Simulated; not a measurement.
Species: sum formula GeH$_{4}$Te$_{4}$ (charge 0, singlet). 
Coordinates optimised at B3LYP-D3(BJ)/def2-TZVP:
```xyz
9

Te     0.2770     2.0565    -1.6251
Ge    -0.0251     0.0315    -0.0413
Te    -1.7917     0.4375     1.8049
Te    -0.6988    -2.1775    -1.2153
Te     2.2576    -0.3728     1.1082
H     -1.2615     1.8766    -2.2341
H     -1.2523     1.9891     2.0724
H     -2.0144    -1.4571    -1.9383
H      3.0408    -0.4881    -0.3572
```
Charge 0, spin multiplicity 1.

Wanted: atomisation energy (electronic, to ground-state atoms), in kcal/mol. Valence correlation only, unless marked. UHF or UKS for open shells. Spin-orbit coupling is left out. The frozen core is the preceding noble-gas configuration, with the filled d and f shells of earlier blocks. Past Kr the def2 sets carry scalar-relativistic core potentials. STO-3G rows are all-electron and non-relativistic. The coupled-cluster limit lacks core correlation, which all-electron functionals hold. CBS(X,Y): correlation extrapolated as X^-3; Hartree-Fock from the larger set.

```tsv
level	program	atomisation energy (kcal/mol)
revPBE-D4/def2-TZVPD	unnamed code + dftd4	481.0
PBE0/def2-TZVPD	unnamed code	474.1
PBE0/def2-QZVPP	unnamed code	474.3
HSE06-D3(BJ)/def2-TZVPD	unnamed code + dftd3	485.9
wB97X/def2-TZVPD	unnamed code	485.2
MP2/def2-QZVPP	unnamed code	468.7
RI-MP2/CBS(def2-TZVPPD,def2-QZVPPD)	unnamed code	477.3
CCSD(T)/STO-3G	unnamed code	558.8
CCSD(T)/def2-SVP	unnamed code	418.4
CCSD(T)/CBS(def2-TZVPPD,def2-QZVPPD)	unnamed code	479.2
```
